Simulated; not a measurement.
Reactions of `F[SiH2]C(F)Cl`.

Gas-phase electronic energies from the program, PBE0-D4/def2-TZVP geometries. CCSD(T)/CBS is the MP2 limit (def2-TZVPP, def2-QZVPP) plus CCSD(T) − MP2 in def2-TZVPP, frozen cores. This one scheme is used for every species, atoms too. Functionals use def2-TZVPP. B3LYP here is the variant with VWN-RPA as its local correlation; programs differ in this. No spin–orbit coupling; open shells (•) take unrestricted orbitals. Spin–orbit coupling would lower the free atoms: a little for C, Cl, F, Si. Bonds to Br, Se are less sure, by a few kJ/mol each and by 10 to 20 or more in all where they break to atoms, as the def2 sets lack core-valence functions. Scalar relativity is left out up to krypton. Each species was taken in one conformer, which may not be the lowest.

| reaction | B3LYP-D4 (kcal/mol) | r2SCAN-D4 (kcal/mol) | ωB97X-V (kcal/mol) | CCSD(T)/CBS(def2) (kcal/mol) |
| --- | --- | --- | --- | --- |
| `F[SiH2]C(F)Cl` → `C[Si](F)(F)Cl` | -103.9 | -107.0 | -104.0 | -107.5 |
| `F[SiH2]C(F)Cl` + `CC(=O)O` → `CC(=O)O[SiH2]F` + `FCCl` | -27.5 | -27.7 | -27.8 | -28.7 |
| `F[SiH2]C(F)Cl` + H₂ → `FCCl` + `F[SiH3]` | -9.2 | -8.2 | -9.7 | -9.3 |
| `F[SiH2]C(F)Cl` + H₂S → `F[SiH2]C(F)S` + HCl | -4.5 | -4.8 | -4.3 | -4.9 |
| `F[SiH2]C(F)Cl` + HBr → `F[SiH2]C(Cl)Br` + H–F | -6.5 | -6.2 | -5.6 | -10.5 |
| `F[SiH2]C(F)Cl` → C• + Cl• + 2 F• + 3 H• + Si• | 659.8 | 666.7 | 667.8 | 666.1 |
| `F[SiH2]C(F)Cl` → `FC(F)([SiH3])Cl` | 42.2 | 40.6 | 41.1 | 44.3 |
| `F[SiH2]C(F)Cl` + `OC[SeH]` → `F[SiH2]OC[SeH]` + `FCCl` | -31.6 | -30.8 | -31.1 | -31.7 |
| `F[SiH2]C(F)Cl` → `FC(F)Cl` + `[SiH2]` | 91.9 | 96.2 | 94.0 | 94.7 |
| `F[SiH2]C(F)Cl` + BH₃ → `B[SiH2]C(F)Cl` + H–F | 35.2 | 34.3 | 34.9 | 34.0 |

Largest T1 diagnostic: 0.015, for `CC(=O)O`.

Wall times of runs on species here (2 to 11 atoms): PBE0-D4/def2-TZVPP single point (20 runs), 0.05 to 5.5 s each; wB97X-V/def2-TZVPP single point (20 runs), 0.15 to 14 s each; PBE0-D4/def2-TZVP vibrational analysis (16 runs), 0.15 s to 4.9 min each; MP2/def2-QZVPP single point (11 runs), 8.5 to 43 s each. They ran on 2 to 4 threads of various AMD EPYC, Arm Neoverse and Intel Xeon processors (where recorded). Some hosts were shared with other jobs. The program was a development build.
